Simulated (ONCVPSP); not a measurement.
**Before and after: ONCV potential for Am**

ONCVPSP 4.0.1 input, shortened (lines: element, Z, core and valence counts, functional; n l f; lmax; l rc ep ncon nbas qcut; lloc lpopt rc5 dvloc0; l nproj debl; icmod fcfact rcfact), PBE, scalar-relativistic:

```
  Am 95.00   14    3        4      upf
    1    0    2.00
    2    0    2.00
    2    1    6.00
    3    0    2.00
    3    1    6.00
    3    2   10.00
    4    0    2.00
    4    1    6.00
    4    2   10.00
    4    3   14.00
    5    0    2.00
    5    1    6.00
    5    2   10.00
    5    3    7.00
    6    0    2.00
    6    1    6.00
    7    0    2.00
    2
    0    2.50    0.00    5    9    4.00
    1    1.60    0.00    4    7    5.90
    2    1.90    0.33    4    9    4.50
    4    5    1.55    0.00
    0    2    3.50
    1    2    0.70
    2    2    2.00
    3    3.00    1.05
```

In the p channel the program set the typed energies aside and used -0.840, 0.250 Ha. In the d channel the program set the typed energies aside and used 0.050, 2.050 Ha.

Change: core correction Teter function, fcfact 3, rcfact 1.58.

Cutoffs: the cutoffs (Ha) at which the residual kinetic energy of the hardest occupied pseudo-wave falls to 1 and 0.1 mHa per electron; they do not see the model core or the augmentation charge, which bear on the density cutoff. Errors are all-electron minus pseudo energies relative to the spin-unpolarised reference configuration.

Problem. Predict the effect on cutoff, ghosts and configuration errors.

Solution. The potential gets neither clearly harder nor softer (16 Ha and 27 Ha → 16 Ha and 27 Ha); of the 4 tests that both files solve, the error grows in 4 and shrinks in 0 by more than 15 % and 0.3 meV (median size 12.9 → 22.7 meV); neither file shows a bound ghost. A model core, the more so a compact one, raises the density cutoff, which this test does not measure.

| quantity | base | changed |
| --- | --- | --- |
| cutoff, loose | 16 Ha | 16 Ha |
| cutoff, tight | 27 Ha | 27 Ha |
| bound ghosts | none | none |
| GHOST(+) flags under 300 eV | s at 21.3 eV, p at 121.1 eV | s at 21.3 eV, p at 121.1 eV |
| error for 6s2 6p6 7s1, meV [ΔE 6.39 eV] | -20 | -32 |
| error for 6s2 6p6 7s0, meV [ΔE 18.27 eV] | -76 | -171 |
| error for 6s2 6p6 7s1.5, meV [ΔE 2.55 eV] | -5.6 | -7.5 |
| error for 6s2 6p6 7s1 7p1, meV [ΔE 3.07 eV] | -2.6 | -13 |
| s: phases at 2.54 bohr within 0.05 rad from the reference energy up to (Ha; the scan ends near 5) | 0.7 | 0.7 |
| p: phases at 1.62 bohr within 0.05 rad from the reference energy up to (Ha; the scan ends near 5) | 3.6 | 3.6 |
| d: phases at 1.93 bohr within 0.05 rad from the reference energy up to (Ha; the scan ends near 5) | n/a | n/a |
| rms error of d²Exc/dni dnj with the model core, mHa | 5.28 | 1.59 |

Base: The cutoffs count occupied waves only; projector 2 of the d channel, the hardest unoccupied one, needs 76 Ha at the loose tolerance. Changed file: The cutoffs count occupied waves only; projector 2 of the d channel, the hardest unoccupied one, needs 76 Ha at the loose tolerance.

The phases are scanned on a grid, which can step over a narrow ghost, so a range of agreement may be shorter than given.

Time and hardware: of two timed runs behind this, the shorter took 4.2 s of wall time and the longer 4.8 s, on one thread (processor not recorded).
